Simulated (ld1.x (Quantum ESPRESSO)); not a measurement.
**Scattering properties, RRKJ potential for beryllium**

ld1.x (Quantum ESPRESSO) 7.5 input, shortened:

```
&input
   title='Be', zed=4., rel=1, dft='PZ', iswitch=3,
   config='[He] 2s2 2p0'
 /
 &inputp
   pseudotype=2, tm=.false., rho0=0.02, lloc=0,
   nlcc=.false.
 /
2
2P  2  1   0.00   0.00  2.75  2.75  0.0
1S  1  0   2.00   0.00  0.30  0.30  0.0
 &test
   configts(1)='1s2 2s2 2p0'
 /
```

Occupied shells without a wave of their own: 2s. They enter only through the test configuration that unscreens the potential.

The phase is arctan(r·u′/u) with u = r·R(r), unwrapped; energies in Ry, scanned from -10 to 5 Ry. A pole is an energy at which the radial function vanishes at the test radius. The pseudo phase is shifted by a multiple of π to meet the all-electron one at the reference energy, and phase errors are pseudo minus all-electron; the curves can meet again beyond the range given. Levels narrower than the energy grid can be missing from the lists of poles.

Problem. For each channel, where are the poles, and over which energies does the pseudopotential scatter like the atom?

Solution.

| channel | radius (bohr) | reference energy (Ry) | poles, all-electron | poles, pseudo | unbroken range about the reference energy with phases within 0.05 rad | phase error 1 Ry above the reference energy (rad) |
| --- | --- | --- | --- | --- | --- | --- |
| s | 2.99 | -7.71 | 0.25, 4.77 | 0.25, 4.77 | the whole range | +0.000 |
| p | 2.99 | -0.15 | 0.48, 4.14 | 0.50 | below 1.3 | +0.013 |

A Bessel basis up to 400 Ry misses an occupied level by 0.03 Ry, so cutoffs and ghosts were not judged.

Phases in the p channel:

```tsv
E (Ry)	all-electron	pseudo
-10.00	1.464	1.464
-9.76	1.462	1.462
-9.52	1.461	1.461
-9.28	1.460	1.459
-9.04	1.458	1.458
-8.80	1.456	1.456
-8.56	1.455	1.455
-8.32	1.453	1.453
-8.08	1.451	1.451
-7.84	1.449	1.449
-7.60	1.447	1.447
-7.36	1.445	1.445
-7.12	1.443	1.443
-6.88	1.441	1.441
-6.64	1.438	1.438
-6.40	1.436	1.436
-6.16	1.433	1.433
-5.92	1.430	1.430
-5.68	1.427	1.427
-5.44	1.424	1.424
-5.20	1.420	1.420
-4.96	1.417	1.416
-4.72	1.412	1.412
-4.48	1.408	1.408
-4.24	1.403	1.403
-4.00	1.398	1.397
-3.76	1.392	1.391
-3.52	1.385	1.385
-3.28	1.378	1.377
-3.04	1.370	1.369
-2.80	1.360	1.360
-2.56	1.349	1.349
-2.32	1.336	1.336
-2.08	1.321	1.320
-1.84	1.301	1.301
-1.60	1.277	1.276
-1.36	1.244	1.244
-1.12	1.197	1.197
-0.88	1.123	1.123
-0.64	0.985	0.985
-0.40	0.641	0.642
-0.16	-0.373	-0.373
0.08	-1.198	-1.196
0.32	-1.473	-1.469
0.56	-1.606	-1.599
0.80	-1.699	-1.687
1.04	-1.785	-1.763
1.28	-1.889	-1.844
1.52	-2.046	-1.948
1.76	-2.358	-2.109
2.00	-3.065	-2.400
2.24	-3.873	-2.964
2.48	-4.249	-3.662
2.72	-4.421	-4.082
2.96	-4.517	-4.292
3.20	-4.580	-4.411
3.44	-4.625	-4.486
3.68	-4.660	-4.538
3.92	-4.689	-4.577
4.16	-4.714	-4.607
4.40	-4.738	-4.631
4.64	-4.761	-4.652
4.88	-4.785	-4.669
```

The calculation behind this took 0.67 s of wall time on one thread (processor not recorded).
